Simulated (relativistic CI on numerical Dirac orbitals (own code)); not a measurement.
**Calculated levels, Hs XL**

Computed by Dirac-Coulomb-Breit CI, orbitals from a KLI potential per configuration, QED by a radiative potential, unscaled Slater integrals (own radial code, finite nucleus).

Configuration list (outside the closed core [Kr] 4d10 4f14): 5s2 5p6 5d, 5s2 5p6 5f, 5s2 5p5 5d2, 5s2 5p6 5g, 5s2 5p5 5d 5f, 5s2 5p6 6s, 5s 5p6 5d2, 5s2 5p6 6p, 5s2 5p5 5d 5g, 5s 5p6 5d 5f, 5s2 5p6 6d, 5s2 5p5 5d 6s, 5s 5p6 5d 5g, 5s2 5p6 6f, 5s2 5p5 5d 6p, 5s2 5p6 7s, 5s2 5p6 7p, 5s2 5p6 6g, 5s 5p6 5f 6s, 5p6 5d3, 5p5 5d4, 5p5 5d3 5f, 5p6 5d 5f2, 5p6 5f3, 5p5 5d2 5f2, 5p6 5f2 5g, 5p5 5d 5f3, 5p6 5f2 6s, 5s 5p6 5f2, 5s 5p5 5f3. Double excitations out of closed p, d and f shells are left out; levels of such configurations are missing from the list, as are those of other unlisted configurations, and high levels can miss mixing partners. These lack a partner that the ground configuration has and come out too high: 5s2 5p5 5d 5g, 5s2 5p5 5d 6s, 5s2 5p5 5d 6p, 5s2 5p6 6p, 5s2 5p6 6d.

The lowest level is 5s2 5p6 5d 2D_3/2, with 100 % of that term; Hund's rules for 5s2 5p6 5d give 2D with J = 3/2, in agreement.

| No. | Configuration | Term | J | E (eV) | % | Landé g | Lifetime (s) | jj configuration (%) |
| --- | --- | --- | --- | --- | --- | --- | --- | --- |
| 1 | 5s2 5p6 5d | 2D | 3/2 | 0.000 | 100 | 0.795 |  | 5d3/2 (100) |
| 2 | 5s2 5p6 5d | 2D | 5/2 | 33.377 | 100 | 1.197 | 4.77e-06 | 5d5/2 (100) |
| 3 | 5s2 5p5 5d2 | 4D° | 3/2 | 150.319 | 38 | 0.965 | 2.13e-10 | 5p3/2^3 5d3/2^2 (99) |
| 4 | 5s2 5p5 5d2 | 4D° | 1/2 | 151.586 | 81 | 0.155 | 4.83e-11 | 5p3/2^3 5d3/2^2 (94) |
| 5 | 5s2 5p5 5d2 | 4F° | 5/2 | 153.479 | 34 | 1.013 | 7.16e-11 | 5p3/2^3 5d3/2^2 (98) |
| 6 | 5s2 5p5 5d2 | 2G° | 7/2 | 154.622 | 34 | 1.023 | 1.02e-08 | 5p3/2^3 5d3/2^2 (100) |
| 7 | 5s2 5p5 5d2 | 2P° | 3/2 | 161.276 | 33 | 1.330 | 3.46e-10 | 5p3/2^3 5d3/2^2 (98) |
| 8 | 5s2 5p5 5d2 | 4D° | 5/2 | 181.182 | 47 | 1.294 | 1.58e-09 | 5p3/2^3 5d3/2 5d5/2 (99) |
| 9 | 5s2 5p5 5d2 | 4G° | 9/2 | 183.847 | 69 | 1.174 | 4.18e-06 | 5p3/2^3 5d3/2 5d5/2 (100) |
| 10 | 5s2 5p5 5d2 | 4F° | 7/2 | 184.485 | 41 | 1.258 | 6.84e-11 | 5p3/2^3 5d3/2 5d5/2 (97) |
| 11 | 5s2 5p5 5d2 | 4D° | 3/2 | 186.252 | 45 | 1.098 | 4.12e-11 | 5p3/2^3 5d3/2 5d5/2 (97) |
| 12 | 5s2 5p5 5d2 | 4P° | 5/2 | 186.508 | 36 | 1.199 | 7.95e-11 | 5p3/2^3 5d3/2 5d5/2 (98) |
| 13 | 5s2 5p5 5d2 | 2H° | 11/2 | 187.483 | 71 | 1.139 | 1.49e-03 | 5p3/2^3 5d3/2 5d5/2 (99) |
| 14 | 5s2 5p5 5d2 | 2G° | 7/2 | 188.160 | 45 | 1.068 | 3.26e-09 | 5p3/2^3 5d3/2 5d5/2 (99) |
| 15 | 5s2 5p5 5d2 | 2S° | 1/2 | 189.796 | 34 | 1.629 | 2.80e-08 | 5p3/2^3 5d3/2 5d5/2 (99) |
| 16 | 5s2 5p5 5d2 | 2F° | 7/2 | 191.923 | 33 | 1.142 | 2.91e-10 | 5p3/2^3 5d3/2 5d5/2 (98) |
| 17 | 5s2 5p5 5d2 | 4D° | 5/2 | 192.325 | 45 | 1.240 | 1.59e-10 | 5p3/2^3 5d3/2 5d5/2 (99) |
| 18 | 5s2 5p5 5d2 | 4S° | 3/2 | 193.358 | 36 | 1.448 | 2.19e-10 | 5p3/2^3 5d3/2 5d5/2 (98) |
| 19 | 5s2 5p5 5d2 | 2G° | 9/2 | 194.176 | 64 | 1.101 | 5.65e-05 | 5p3/2^3 5d3/2 5d5/2 (99) |
| 20 | 5s2 5p5 5d2 | 2F° | 5/2 | 201.078 | 68 | 0.873 | 1.41e-12 | 5p3/2^3 5d3/2 5d5/2 (77) |
| 21 | 5s2 5p5 5d2 | 2D° | 3/2 | 205.672 | 45 | 0.865 | 5.75e-13 | 5p3/2^3 5d3/2 5d5/2 (97) |
| 22 | 5s2 5p5 5d2 | 2P° | 1/2 | 210.722 | 75 | 0.652 | 4.87e-13 | 5p3/2^3 5d3/2 5d5/2 (92) |
| 23 | 5s2 5p5 5d2 | 4G° | 11/2 | 217.015 | 71 | 1.217 | 2.82e-06 | 5p3/2^3 5d5/2^2 (99) |
| 24 | 5s2 5p5 5d2 | 2D° | 5/2 | 219.271 | 53 | 1.212 | 3.45e-09 | 5p3/2^3 5d5/2^2 (100) |
| 25 | 5s2 5p5 5d2 | 2F° | 7/2 | 219.560 | 44 | 1.222 | 2.56e-11 | 5p3/2^3 5d5/2^2 (87) |
| 26 | 5s2 5p5 5d2 | 4F° | 9/2 | 221.074 | 49 | 1.200 | 2.26e-06 | 5p3/2^3 5d5/2^2 (99) |
| 27 | 5s2 5p5 5d2 | 2P° | 1/2 | 224.378 | 58 | 1.122 | 2.42e-11 | 5p3/2^3 5d5/2^2 (98) |
| 28 | 5s2 5p5 5d2 | 2F° | 7/2 | 228.777 | 41 | 1.186 | 2.12e-11 | 5p3/2^3 5d5/2^2 (83) |
| 29 | 5s2 5p5 5d2 | 2P° | 3/2 | 232.270 | 57 | 1.282 | 4.21e-07 | 5p3/2^3 5d5/2^2 (99) |
| 30 | 5s2 5p6 5f | 2F° | 5/2 | 237.803 | 63 | 0.939 | 2.97e-13 | 5f5/2 (63) |

Energies count from the lowest computed level; ° marks odd parity; lifetimes are radiative, by E1, M1, E2, M2, E3 decay to levels of this space only. Filled j subshells are mostly left out of the jj labels.

The mean weight of the leading LS term, summed over parents, in these 30 levels is 54 %, and that of the leading jj configuration (from the same eigenvectors) 95 %, so jj coupling describes them better and the LS labels are nominal.

At this charge energies of transitions that change n are usually good to better than 1 %, and those within a shell (Δn = 0) to a few per cent.

LS names give the leading component of a level, which can be under half, so a name can repeat, a term be missing and a line seem to break the LS rules.

Timing: the run behind this took 15 s (wall time) on one thread of Arm Neoverse V1. The host was shared with other jobs, which can slow a run.
